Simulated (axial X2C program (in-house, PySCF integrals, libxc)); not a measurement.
# Spin–orbit effects along a row: molecules with Li (ions), CCSD(T)

All values come from calculations with an axial X2C code built on PySCF integrals, spin-free (one-electron X2C) or two-component (2c: spin–orbit coupling with atomic mean-field Coulomb and Gaunt terms, which also bring small scalar terms), in Dyall basis sets with cores contracted in-house; open shells are unrestricted.

Basis sets: At dyall-cv3z, Au dyall-cv3z, Ba dyall-cv3z, Cs dyall-cv3z, Hg dyall-cv3z, Li dyall-cv3z, Re dyall-cv3z, Tl dyall-cv3z. Frozen shells (counts by l): LiCs⁺ Cs 4s3p2d, Li 1s, 9 electrons correlated; LiBa⁺ Ba 4s3p2d, Li 1s, 10 electrons correlated; LiRe⁺ Re 5s4p2d1f, Li 1s, 7 electrons correlated; LiAu⁺ Au 5s4p2d1f, Li 1s, 11 electrons correlated; LiHg⁺ Hg 5s4p2d1f, Li 1s, 12 electrons correlated; LiTl⁺ Tl 5s4p2d1f, Li 1s, 13 electrons correlated; LiAt⁺ At 5s4p3d1f, Li 1s, 7 electrons correlated. Coupled cluster in natural virtuals with an MP2 remainder. Where the outer core of a metal is frozen, bonds come out longer and ionisation energies lower. Frozen cores can differ along the series, which adds to the trend.

| molecule | spin-free state | Re (Å) | ωe (cm⁻¹) | De (eV) | 2c state | Re 2c (Å) | ωe 2c (cm⁻¹) | De 2c (eV) |
| --- | --- | --- | --- | --- | --- | --- | --- | --- |
| LiCs⁺ | M_S = 1/2, Λ = 0 | 4.303 | 124.2 | 0.40 | Ω = 1/2 | 4.302 | 124.3 | 0.40 |
| LiBa⁺ | M_S = 0, Λ = 0 | 3.607 | 216.4 | 1.41 | Ω = 0 | 3.606 | 216.5 | 1.41 |
| LiRe⁺ | M_S = 5/2, Λ = 0 | 2.877 | 268.9 | 0.74 | Ω = 5/2 | 2.877 | 268.8 | 0.74 |
| LiAu⁺ | M_S = 1/2, Λ = 0 | 2.622 | 259.9 | 0.58 | Ω = 1/2 | 2.617 | 262.9 | 0.59 |
| LiHg⁺ | M_S = 0, Λ = 0 | 2.714 | 246.6 | 0.51 | Ω = 0 | 2.712 | 247.1 | 0.51 |
| LiTl⁺ | M_S = 1/2, Λ = 0 | 3.298 | 181.5 | 1.24 | Ω = 1/2 | 3.200 | 180.6 | 0.81 |
| LiAt⁺ | M_S = 1/2, Λ = 1 | 2.840 | 277.5 | 0.71 | Ω = 3/2 | 2.862 | 272.6 | 0.75 |

Problem. Work out the shifts from the spin-free to the two-component result.

Solution. 

```
molecule  2c state  ΔRe (Å)  Δωe (cm⁻¹)  ΔDe (eV)
   LiCs⁺   Ω = 1/2   -0.001         0.1      0.00
   LiBa⁺     Ω = 0   -0.001       noise      0.00
   LiRe⁺   Ω = 5/2    0.000       noise      0.00
   LiAu⁺   Ω = 1/2   -0.005         3.0      0.01
   LiHg⁺     Ω = 0   -0.002         0.5      0.00
   LiTl⁺   Ω = 1/2   -0.098       noise       n/a
   LiAt⁺   Ω = 3/2    0.022        -4.9      0.04
```

Shifts of one unit in the last digit are rounding. Where the truncated virtual spaces of the two runs make Δωe unreliable it is marked noise.

Fragments in 2c: Cs+ + Li, Ba+ + Li, Re + Li+, Au + Li+, Hg + Li+, Tl + Li+, At + Li+. Each entry is the lowest single determinant of a limited PBE0 search at one distance. De goes to single-determinant-based atoms at the same level (for ions the charge split of lowest energy) and is withheld (n/a) where an atom does not fit its ground term or J level. Main or longest-lived isotopes. One determinant is a doubtful description, or other states lie close, for LiBa⁺, LiRe⁺; these need not be ground states, and all values refer to the states named. With several unpaired electrons the Ω given is that of one determinant, not necessarily of the lowest component.

Run times: 14 timed runs behind this (inputs of 2 atoms) took 7.2 to 44 s of wall time each (median 25 s), on one thread of Arm Neoverse V1 or Intel Xeon 6975P-C (Granite Rapids), where recorded. Some hosts were shared, so the times are rough.
